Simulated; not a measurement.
Reaction (formal exchange of groups at the Se–C bond): `CC(O)(F)[SeH]` + `C=C(F)[SiH3]` → `C=C(F)[SiH2][SeH]` + `CC(O)F`

Gas-phase electronic energies from the program, PBE0-D4/def2-TZVP geometries. CCSD(T)/CBS adds triple-zeta CCSD(T) − MP2 to the extrapolated MP2 energy (def2 sets, frozen cores). Functionals use def2-TZVPP. For Se outer-core shells are correlated without core-valence functions, which leaves a few kJ/mol of doubt a bond. Scalar relativity is left out up to krypton. Each species was taken in one conformer, which may not be the lowest.

`CC(O)(F)[SeH]`:

Z-matrix (Å, degrees):
```
C
C 1 1.501
H 1 1.093 2 108.6
H 1 1.089 2 109.9 3 119.8
H 1 1.089 2 110.1 3 -119.9
O 2 1.365 1 109.5 3 -58.7
F 2 1.378 1 109.0 3 61.5
Se 2 1.999 1 113.3 3 -179.8
H 6 0.965 2 108.6 1 -178.7
H 8 1.467 2 94.2 1 -83.0
```

`C=C(F)[SiH3]`:

Z-matrix (Å, degrees):
```
Si
C 1 1.877
H 1 1.485 2 109.8
H 1 1.485 2 109.8 3 119.7
H 1 1.483 2 107.6 3 -120.1
F 2 1.354 1 114.2 3 -59.8
C 2 1.323 1 126.7 3 120.2
H 7 1.084 2 121.6 1 180.0
H 7 1.082 2 119.7 1 -0.0
```

`C=C(F)[SiH2][SeH]`:

```xyz
10

C     0.183    1.567   -0.858
C     0.672    0.583   -0.118
F     1.745    0.812    0.666
Si   -0.018   -1.158   -0.049
Se   -0.716   -1.724    2.039
H     0.626    2.558   -0.854
H    -0.677    1.386   -1.487
H    -1.118   -1.208   -1.042
H     1.039   -2.149   -0.362
H    -1.736   -0.667    2.064
```

`CC(O)F`:

Z-matrix (Å, degrees):
```
C
C 1 1.500
H 1 1.091 2 109.3
H 1 1.091 2 110.0 3 119.6
H 1 1.090 2 110.0 3 -120.1
O 2 1.377 1 109.2 3 -56.3
F 2 1.391 1 109.1 3 63.2
H 2 1.098 1 112.4 3 179.2
H 6 0.962 2 108.9 1 -174.9
```

```csv
level,ΔE (kJ/mol)
PBE0-D4,-110.4
ωB97M-V,-105.8
SCS-MP2/def2-QZVPP,-108.6
HF/CBS(def2),-121.3
```

**Question.** What does CCSD(T)/CBS give? (Estimate.)

**Answer.** Computed: -108.6 kJ/mol. The listed levels differ from it by -1.8, 2.8, 0.0, -12.7 kJ/mol.

Largest T1 diagnostic among the species: 0.013.

In def2-TZVPP, CCSD(T) changes the Hartree–Fock value by +16.2 kJ/mol (the triples alone add +3.5 kJ/mol) and MP2 changes it by +13.1 kJ/mol. From PBE to PBE0 (25 % exact exchange), in def2-TZVPP and without D4, ΔE moves by −7.5 kJ/mol.

CCSD(T)/CBS has its own doubt, a few kJ/mol and more with outer-core shells, so smaller differences from it don't rank the levels.

Wall-clock times of runs on species here (9 to 10 atoms): PBE0-D4/def2-TZVPP single point (4 runs), 2.3 to 10 s each on 2 to 4 threads; wB97M-V/def2-TZVPP single point (4 runs), 9.5 to 25 s each on 2 to 4 threads; B97M-V/def2-TZVPP single point (2 runs), 7.5 to 19 s each on 2 threads; PBE0-D4/def2-TZVP relaxation (4 runs), 22 to 64 s each on 2 to 4 threads; PBE0-D4/def2-TZVP vibrational analysis (2 runs), 94 s to 3.9 min each on 2 threads; CCSD(T)/def2-TZVPP single point (4 runs), 56 s to 4.4 min each on 2 to 4 threads. They ran on various Arm Neoverse and Intel Xeon processors. The hosts were shared, and the program was a development build.
